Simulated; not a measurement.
Trend from Cr+ to Sg+: ionisation energy by Delta-SCF between NIST ground configurations, and size. Calculated with a radial shooting solver on a logarithmic mesh with Libxc functionals: scalar-relativistic Kohn-Sham, PBE, spin-polarised, spherical densities, point nucleus; open shells are filled with parallel spins first (spin-orbit coupling, left out, can overturn this in heavy ions).

species,configuration,configuration of the ion,IE (eV),NIST (eV),kind,r at 0.001 e/bohr^3 (bohr)
Cr+,[Ar] 3d5,[Ar] 3d4,17.254,16.486,exp.,3.56
Mo+,[Kr] 4d5,[Kr] 4d4,16.538,16.2,semi-emp.,3.94
W+,[Xe] 4f14 5d4 6s1,[Xe] 4f14 5d4,16.490,16.4,semi-emp.,4.26
Sg+,[Rn] 5f14 6d3 7s2,[Rn] 5f14 6d3 7s1,16.760,17.1,semi-emp.,4.43

Reference values: NIST Atomic Spectra Database (exp. = measured, semi-emp. = semi-empirical, theory = theoretical value adopted there). Open shells are spherical and high-spin; term and fine-structure splittings are not resolved. Spin-orbit splitting is averaged out at the scalar-relativistic level.

Timing: 8 timed runs behind this took 0.19 to 0.55 s of wall time each (median 0.33 s), on one thread (processor not recorded).
